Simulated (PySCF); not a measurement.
Computed with PBE-D3(BJ)/def2-TZVP // TPSS-D3(BJ)/def2-SVP (PySCF 2.14.0). Isolated molecules, 0 K electronic values unless said otherwise. One relaxed conformer stands for a flexible species; it need not be the lowest. 

Reference species: [Cu(NH3)(CN)] (neutral, multiplicity 1).

mean distance from the central atom to its bonded neighbours: 1.893 Å
HOMO–LUMO gap: 3.92 eV
charge on the central atom (Mulliken): -0.05 e
LUMO: -1.87 eV

Changed species: [Cu(H2O)(OH)] (L = H2O, X = OH; the reference has L = NH3, X = CN).

Task: Give the shifts of the mean distance from the central atom to its bonded neighbours, HOMO–LUMO gap, charge on the central atom (Mulliken) and LUMO.

Result: the mean distance from the central atom to its bonded neighbours falls by 0.035 Å, to 1.858 Å; the HOMO–LUMO gap falls by 1.58 eV, to 2.34 eV; the charge on the central atom (Mulliken) increases by 0.15 e, to 0.10 e; the LUMO falls by 0.10 eV, to -1.97 eV.
